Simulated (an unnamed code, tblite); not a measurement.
Cost and result up the ladder for LaCp2(fmdMe) (C₁₃H₁₇LaN₂) (33 atoms). The state is a singlet with charge 0. Geometry: r2SCAN-D4/def2-SVP.

```xyz
33

La   -0.1431    0.4338    0.0469
C    -2.5622   -0.5002    1.2382
C    -2.9776    0.1431    0.0432
C    -2.7525    1.5392    0.1928
C    -2.2018    1.7582    1.4843
C    -2.0834    0.4974    2.1292
H    -2.6137   -1.5716    1.4417
H    -3.4185   -0.3476   -0.8276
H    -2.9990    2.3133   -0.5376
H    -1.9465    2.7289    1.9150
H    -1.7196    0.3269    3.1454
C     2.2236    1.3473   -1.2591
C     2.3902    1.7373    0.0951
C     1.4450    2.7615    0.3783
C     0.6980    3.0081   -0.8050
C     1.1777    2.1321   -1.8157
H     2.8060    0.5879   -1.7844
H     3.1326    1.3371    0.7892
H     1.3403    3.2978    1.3245
H    -0.0852    3.7601   -0.9227
H     0.8292    2.0939   -2.8508
N     0.9738   -1.6674    0.8747
C     1.6722   -2.3587    1.9270
C     0.7395   -2.2989   -0.2677
N     0.1054   -1.7017   -1.2677
C    -0.1296   -2.4339   -2.4849
H     2.6181   -1.8499    2.1892
H     1.9244   -3.4002    1.6452
H     1.0683   -2.4038    2.8516
H     1.0837   -3.3555   -0.3903
H    -1.2102   -2.5346   -2.6963
H     0.2960   -3.4562   -2.4449
H     0.3188   -1.9235   -3.3568
```

The unnamed code on 2 threads of AMD EPYC 7R13 on a shared host and a share (18 GiB) of an NVIDIA H100 80GB HBM3; xTB runs through tblite. Times are rough, summed over both states, and most runs start from the orbitals of an earlier one. PBE0-D4/def2-TZVP serves as the yardstick here, not as an exact answer. The other state is a doublet.

In the def2 sets La takes a core potential; there is no spin–orbit coupling. The xTB rows come from tblite. B3LYP takes the VWN-RPA correlation. Single mean-field runs in def2-TZVP are fitted with def2-universal-jkfit.

Run but left out: PBE-D4/def2-TZVP (charge +1 doublet: an occupied level 0.07 eV above an empty one).

Raw xTB energies of ions are shifted by several eV.

| level | functions | vertical IE (eV) | difference from PBE0-D4/def2-TZVP (eV) |
| --- | --- | --- | --- |
| GFN2-xTB | 86 | 11.62 | 4.31 |
| PBE0-D4/def2-TZVP | 607 | 7.31 | 0.00 |
| B3LYP-D4/def2-TZVP (with forces) | 607 | 7.34 | 0.03 |
| GFN1-xTB | 103 | 12.14 | 4.83 |

Question: Estimate how long each takes.

Answer: PBE0-D4/def2-TZVP 12 s; B3LYP-D4/def2-TZVP (with forces) 18 s. On shared hardware such times vary by a factor of up to 3.

Wall time of the runs with 33 atoms in the input: PBE0-D4/def2-TZVP single point in the unnamed code (2 runs), 3.4 to 8.6 s each on one NVIDIA H100 GPU, with 2 threads; B3LYP-D4/def2-TZVP single point in the unnamed code (2 runs), 7.5 to 10 s each on one NVIDIA H100 GPU, with 2 threads. They ran on 2 threads of AMD EPYC 7R13, plus one NVIDIA H100 GPU. The times give a sense of scale, and aren't a controlled comparison. The machines and some GPUs were shared, and the unnamed code was a development build.
